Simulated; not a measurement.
Reaction (SMILES): [CH2-][Si](O)(O)O -> C[Si]([O-])(O)O
Structures are relaxed separately at B3LYP-D3(BJ)/def2-TZVP, one conformer each, not searched for the lowest.

Quantity: isomerisation energy (electronic energy difference), in eV. Correlated levels leave the core frozen unless marked. No spin-orbit coupling. No relativistic terms. Anions need diffuse functions: aug- sets have them; def2-D sets add few; the other sets have none. Basis-set limits of correlation are two-point, X^-3; Hartree-Fock from the larger set. [CCSD(T)-MP2]/basis is that difference in the basis named.

```tsv
level	program	isomerisation energy (eV)	minus last row
HF/cc-pwCVTZ	unnamed code	-1.44	-0.09
SVWN5/def2-TZVPD	unnamed code	-1.27	0.08
BLYP-D3(BJ)/def2-TZVPD	unnamed code + dftd3	-1.44	-0.09
B3LYP-D3(BJ)/def2-TZVPD	unnamed code + dftd3	-1.42	-0.07
BHLYP-D4/def2-TZVPD	unnamed code + dftd4	-1.40	-0.05
HSE06-D3(BJ)/def2-TZVPD	unnamed code + dftd3	-1.35	0.00
B2PLYP-D4/def2-TZVPD	unnamed code + dftd4	-1.44	-0.09
MP2/aug-cc-pV(D+d)Z	unnamed code	-1.34	0.01
RI-MP2/aug-cc-pV(Q+d)Z	unnamed code	-1.38	-0.03
SCS-MP2/cc-pV(T+d)Z	unnamed code	-1.46	-0.11
CCSD(T)/6-31G*	unnamed code	-1.87	-0.52
CCSD(T)/cc-pV(T+d)Z	unnamed code	-1.40	-0.05
CCSD(T)/cc-pVTZ	unnamed code	-1.36	-0.01
RI-MP2/CBS(aug-cc-pV(T+d)Z,aug-cc-pV(Q+d)Z)+[CCSD(T)-MP2]/aug-cc-pV(D+d)Z	unnamed code	-1.35	0.00
RI-MP2/CBS(aug-cc-pV(T+d)Z,aug-cc-pV(Q+d)Z)+[CCSD(T)-MP2]/aug-cc-pV(T+d)Z	unnamed code	-1.35	0.00
```
